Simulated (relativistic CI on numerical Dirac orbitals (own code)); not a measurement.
Calculated at this level of theory: Dirac-Coulomb-Breit CI, KLI orbitals optimised for each configuration, model QED (radiative potential, 1s self-energy scaled to tabulated hydrogen-like ionisation energies), unscaled Slater integrals (own radial code, finite nucleus).

Configurations in the expansion (outside the closed core 1s2): 2s, 2p, 3s, 3p, 3d, 4s, 4p, 4d, 4f, 5s, 5p, 5d, 5f, 5g, 6s, 6p, 6d. Levels of other configurations are missing.

At this charge energies of transitions that change n are usually good to better than 1 %, and those within a shell (Δn = 0) to a few per cent.

Outline of the computed level scheme of Fm XCVIII. Lowest level of each configuration: 2s ²S1/2 at 0.0 eV; 2p ²P°1/2 at 322.7 eV; 3s ²S1/2 at 23306.6 eV; 3p ²P°1/2 at 23387.0 eV; 3d ²D3/2 at 25296.5 eV; 4s ²S1/2 at 31138.3 eV; 4p ²P°1/2 at 31169.5 eV; 4d ²D3/2 at 31963.5 eV; 4f ²F°5/2 at 32156.7 eV.

Some strong electric-dipole decays among the lowest 15 levels: 3d ²D3/2 → 2p ²P°1/2 (6.1e+15 s⁻¹); 3d ²D5/2 → 2p ²P°3/2 (5.8e+15 s⁻¹); 3p ²P°1/2 → 2s ²S1/2 (3.2e+15 s⁻¹); 4d ²D3/2 → 2p ²P°1/2 (2.3e+15 s⁻¹); 4d ²D5/2 → 2p ²P°3/2 (1.9e+15 s⁻¹); 3p ²P°3/2 → 2s ²S1/2 (1.3e+15 s⁻¹); 4p ²P°1/2 → 2s ²S1/2 (1.3e+15 s⁻¹); 4f ²F°7/2 → 3d ²D5/2 (1.3e+15 s⁻¹).

Time and hardware: the run behind this took 1.2 s of wall time on one thread (processor not recorded).
